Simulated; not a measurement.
C2H2BBrS, SMILES `S=C=CBBr`. Total charge 0; spin multiplicity 1.

```xyz
7

S     2.077   -2.005    0.102
C     0.838   -1.114    0.302
C    -0.211   -0.330    0.447
B    -0.351    0.867   -0.469
Br   -1.861    2.028   -0.289
H    -0.937   -0.574    1.219
H     0.446    1.129   -1.312
```

(1) List the harmonic frequencies (cm⁻¹, unscaled) at PBE0-D4/def2-TZVP. (An estimate is asked.)

(2) Is this a minimum?

(3) Give the ideal-gas thermochemistry at 298.15 K and 1 bar (rigid rotor, harmonic oscillator; point group Cs, symmetry number 1).

(4) And at 400, 500, 600, 800 and 1000 K?

## Answers

(1) The calculation gave: 84, 100, 218, 472, 483, 672, 715, 799, 884, 1035, 1067, 1273, 1793, 2677, 3170.

(2) Yes, all 15 modes are real.

(3) Zero-point energy 92.4 kJ/mol; H(298) − E = 110.0 kJ/mol; entropy 336.2 J/(mol·K), of which translation 171.2, rotation 115.4, vibration 49.5; G(298) − E = 9.8 kJ/mol. Modes under 100 cm⁻¹ are hindered rotations or soft bends, so the harmonic entropy is rough.

(4) 
| T (K) | H − E (kJ/mol) | S (J/mol/K) | G − E (kJ/mol) |
| --- | --- | --- | --- |
| 400 | 119.3 | 362.7 | -25.8 |
| 500 | 129.5 | 385.5 | -63.2 |
| 600 | 140.7 | 405.8 | -102.8 |
| 800 | 164.9 | 440.6 | -187.6 |
| 1000 | 190.9 | 469.6 | -278.7 |

Wall times of runs on this molecule (7 atoms): PBE0-D4/def2-TZVP relaxation, 29 s; PBE0-D4/def2-TZVP vibrational analysis, 1.7 min. They ran on 4 threads of Arm Neoverse V1. The hosts were shared, so the times are rough. The program was a development build.
